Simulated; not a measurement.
Reaction (substitution at a C–C bond): `N#Cc1ccncc1` + `[OH][InH][F]` → `N#C[O][InH][F]` + `c1ccncc1`

Program: an electronic-structure code. Geometries: PBE0-D4/def2-TZVP. ΔE: electronic, gas phase. CCSD(T)/CBS is the MP2 limit (def2-TZVPP, def2-QZVPP) plus CCSD(T) − MP2 in def2-TZVPP, frozen cores. Functionals use def2-TZVPP. B3LYP here is the variant with VWN-RPA as its local correlation; programs differ in this. Elements past krypton have def2 core potentials. For In outer-core shells are correlated without core-valence functions, which leaves a few kJ/mol of doubt a bond. One conformer a species, not always the lowest.

```csv
level,ΔE (kJ/mol),difference from CCSD(T)/CBS
PBE0-D4,31.6,-13.2
ωB97X-V,31.3,-13.5
ωB97M-V,35.3,-9.5
PBE,32.2,-12.6
PBE0,30.2,-14.6
B3LYP,31.2,-13.6
HF/def2-TZVPP,16.1,-28.7
CCSD(T)/def2-TZVPP,41.5,-3.3
SCS-MP2/def2-QZVPP,48.5,3.7
HF/CBS(def2),15.7,-29.1
CCSD(T)/CBS,44.8,0
```

Largest T1 diagnostic among the species: 0.017.

In def2-TZVPP, CCSD(T) changes the Hartree–Fock value by +25.4 kJ/mol (the triples alone add +3.1 kJ/mol) and MP2 changes it by +35.1 kJ/mol.

CCSD(T)/CBS has its own doubt, a few kJ/mol and more with outer-core shells, so smaller differences from it don't rank the levels.

Wall-clock times of runs on species here: PBE0-D4/def2-TZVP vibrational analysis (3 runs), 2.2 to 4.3 min each. They ran on 2 to 4 threads of various AMD EPYC and Arm Neoverse processors, plus one NVIDIA H100 GPU for one of the runs. Shared hosts and GPUs; development build.
